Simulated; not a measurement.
Ideal-gas functions of Cl2H2NSn, SMILES `[NH2][Sn]([Cl])[Cl]` radical at 800 K and 1 bar, from a frequency run at PBE0-D4/def2-TZVP.

Molar mass 205.64 g/mol, point group Cs (symmetry number 1), electronic degeneracy 2, moments of inertia 166.851, 290.576, 390.381 u Å². Harmonic wavenumbers (cm⁻¹, unscaled): 95, 100, 142, 218, 346, 358, 518, 630, 800, 1550, 3513, 3619.

Use S(trans) = R[1.5 ln M + 2.5 ln T − 1.1517]; rotational temperatures θ = 24.2544 K / I; S(rot) = R[ln(√π/σ · √(T³/θAθBθC)) + 1.5]; for each mode x = 1.438777 ν̃/T, S = R[x/(eˣ − 1) − ln(1 − e⁻ˣ)] and H = RT x/(eˣ − 1); 1 cm⁻¹ = 0.0119627 kJ/mol; R = 8.31446 J/(mol·K).

Q: By hand: the entropy, in J/(mol·K).

A: Translation 195.8. Rotation: θ = 0.1454, 0.0835, 0.0621 K, giving 130.5. Vibration, mode by mode: 23.02, 22.59, 19.69, 16.15, 12.39, 12.12, 9.20, 7.71, 5.97, 2.05, 0.11, 0.09, in all 131.1. Electronic 5.8. Sum 463.2 J/(mol·K).

Q: By hand: H − E and G − E in kJ/mol, counted from the electronic energy.

A: Zero-point energy ½ × 11889 × 0.0119627 = 71.1; thermal vibration 44.9; translation, rotation and pV give 4 RT = 26.6. H − E = 142.6 kJ/mol, and G − E = 142.6 − 800 × 463.2/1000 = -228.0 kJ/mol.

Vibration gives 28 % of the entropy, 65.3 J/(mol·K) of it from the modes under 150 cm⁻¹: soft modes count most, and the harmonic formula is weakest for them. The sum counts one conformer and one mirror image; others add a mixing term.

Wall-clock times of runs on this molecule (6 atoms): PBE0-D4/def2-TZVP relaxation, 35 s; PBE0-D4/def2-TZVP vibrational analysis, 1.7 min. They ran on 4 threads of Arm Neoverse V1. The hosts were shared with other jobs. The program was a development build.
